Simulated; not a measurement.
The first iterations of a band of FH + GeH4 (7 atoms, charge 0, multiplicity 1).

Theory: UKS PBE-D4/def2-SVP.

```
movable images  : 5
climbing image  : yes
spring          : 5.0 eV/Å²
optimiser       : quadratic models (default)
start path      : through a guess of the saddle point
force threshold : 0.05 eV/Å
iteration limit : 60
end points      : relaxed
```

Image 0:

```xyz
7
Properties=species:S:1:pos:R:3
Ge -0.286 -0.160 0.746
H 1.151 0.220 0.267
H -0.712 -1.478 0.066
H -1.255 0.988 0.394
H -0.213 -0.349 2.281
H 0.963 0.413 -1.521
F 0.353 0.366 -2.233
```

Image 6:

```xyz
7
Properties=species:S:1:pos:R:3
Ge -1.026 -0.095 0.600
H 2.819 0.026 -1.406
H -1.096 -1.594 0.217
H -2.424 0.571 0.608
H -0.258 0.144 1.922
H 2.091 0.235 -1.264
F -0.106 0.713 -0.676
```

| iteration | highest image above the first end (eV) | largest band force component (eV/Å) |
| --- | --- | --- |
| 1 | 1.362 | 2.498 |
| 2 | 1.178 | 1.703 |
| 3 | 1.055 | 1.012 |
| 4 | 1.233 | 1.212 |

Q: Does the band converge within its limit, and where does its top end?

A: The run converged. It ended after 13 iterations with the highest image 1.308 eV above the first end. Neighbouring images differ by up to 1.4 eV, so the band resolves the path poorly. A vibrational analysis at the climbing image gives one clearly imaginary mode, 990i cm⁻¹: a first-order saddle point. The orbitals stay closed-shell, which can raise the energy where a bond breaks towards radicals; this wasn't checked here.

Time of the run: 44 s on 2 threads of Intel(R) Xeon(R) Platinum 8559C (Emerald Rapids), on a shared host, peak memory 0.16 GiB.
